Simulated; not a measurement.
Two members of one family (Same ligands, another metal), computed with an electronic-structure code in the gas phase; def2 core potentials for Zr, no spin–orbit coupling. Binding counts from free atoms in the multiplicity of their measured ground term, without zero-point energy. Sets without diffuse functions give affinities that are too small. Names give formal oxidation states. A dash marks a value that wasn't run or was left out as unsound. The structures are stationary points that may keep the symmetry of their start. Remarks come from the PBE and PBE0 runs and from stability tests at other levels; not every state was tested. A HOMO above zero means that the electron is unbound at that level and held by the basis, or that self-interaction error raises the level; the energy of removing that electron tells which.

First: ZrCp2(CN)2 (singlet, charge 0, PBE-D4/def2-SVP geometry).

```xyz
25

Zr   -0.342    0.099   -0.197
C     2.073    0.737   -0.044
C     1.340    1.958   -0.058
C     0.718    2.085   -1.339
C     1.067    0.944   -2.115
C     1.893    0.099   -1.310
H     2.679    0.358    0.788
H     1.255    2.676    0.769
H     0.072    2.913   -1.657
H     0.745    0.738   -3.142
H     2.322   -0.861   -1.621
C     0.451   -1.801    1.197
C    -0.743   -2.271    0.578
C    -1.832   -1.496    1.080
C    -1.318   -0.569    2.034
C     0.096   -0.744    2.097
H     1.460   -2.201    1.034
H    -0.816   -3.067   -0.170
H    -2.881   -1.587    0.770
H    -1.905    0.162    2.601
H     0.783   -0.188    2.747
C    -1.753    1.761    0.329
N    -2.508    2.635    0.575
C    -1.190   -0.926   -2.003
N    -1.667   -1.453   -2.944
```

| level | HOMO (eV) | LUMO (eV) | gap (eV) | vertical IE (eV) | vertical EA (eV) | vertical triplet (eV) | binding per atom (eV) |
| --- | --- | --- | --- | --- | --- | --- | --- |
| PBE-D4/def2-SVP | -6.77 | -3.67 | 3.10 | – | – | – | – |
| PBE-D4/def2-TZVP | -6.80 | -3.76 | 3.04 | 8.97 | 1.64 | 3.02 | – |
| r2SCAN-D4/def2-TZVP | -6.99 | -3.67 | 3.32 | – | – | 3.10 | – |
| PBE0-D4/def2-SVP | -7.85 | -2.91 | 4.94 | – | – | – | 5.32 |
| PBE0-D4/def2-TZVP | -7.83 | -2.95 | 4.87 | 9.31 | 1.66 | 3.33 | 5.25 |

Metal–donor distances: 12 × C 2.24 to 2.53 Å. Remarks: HOMO above zero (-1 doublet).

Second: TiCp2(CN)2 (singlet, charge 0, PBE-D4/def2-SVP geometry).

Cartesian coordinates in Å:
```
Ti -0.254 0.172 0.028
C 1.800 -0.191 1.130
C 0.885 0.267 2.115
C 0.505 1.602 1.778
C 1.194 1.973 0.591
C 1.978 0.857 0.171
H 2.284 -1.174 1.108
H 0.504 -0.310 2.966
H -0.223 2.217 2.321
H 1.121 2.938 0.078
H 2.623 0.824 -0.714
C 0.656 -1.445 -1.426
C -0.276 -0.694 -2.190
C -1.576 -0.908 -1.638
C -1.448 -1.805 -0.541
C -0.065 -2.121 -0.390
H 1.736 -1.499 -1.600
H -0.042 -0.032 -3.033
H -2.503 -0.432 -1.977
H -2.266 -2.172 0.088
H 0.360 -2.789 0.369
C -1.873 0.085 1.355
N -2.779 0.063 2.114
C -0.958 1.828 -1.045
N -1.383 2.745 -1.656
```

Q: Estimate how these quantities change from the first to the second (second minus first).

A: 
```tsv
level	Δ HOMO (eV)	Δ LUMO (eV)	Δ gap (eV)	Δ vertical IE (eV)	Δ vertical EA (eV)	Δ vertical triplet (eV)	Δ binding per atom (eV)
PBE-D4/def2-SVP	0.26	-0.52	-0.78	–	–	–	–
PBE-D4/def2-TZVP	0.21	-0.54	-0.75	-0.16	0.41	-0.72	–
r2SCAN-D4/def2-TZVP	0.22	-0.55	-0.77	–	–	-0.82	–
PBE0-D4/def2-SVP	0.26	-0.36	-0.62	–	–	–	-0.09
PBE0-D4/def2-TZVP	0.21	-0.37	-0.58	-0.19	0.62	-0.97	-0.09
```

Metal–donor distances: 12 × C 2.10 to 2.39 Å. Remarks: HOMO above zero (-1 doublet).

Wall times with 25 atoms in the input: PBE-D4/def2-SVP single point (2 runs), 4.5 to 6 s each; PBE0-D4/def2-SVP single point (2 runs), 5.5 to 7.5 s each; PBE-D4/def2-TZVP single point (8 runs), 6.5 to 17 s each; r2SCAN-D4/def2-TZVP single point (4 runs), 6 to 18 s each; PBE0-D4/def2-TZVP single point (8 runs), 6 to 20 s each; PBE-D4/def2-SVP relaxation (2 runs), 19 to 71 s each. They ran on one NVIDIA H100 GPU, with 2 threads of AMD EPYC 7R13. Launch command: `dft run in.yaml --threads 2 --pin off --events-out ev --progress --plain --max-ram 32768MiB --backend cuda --devices 0, --max-vram 18GiB`. Each time covers all that its run computed. The hosts and some GPUs were shared with other jobs. The program was a development build.
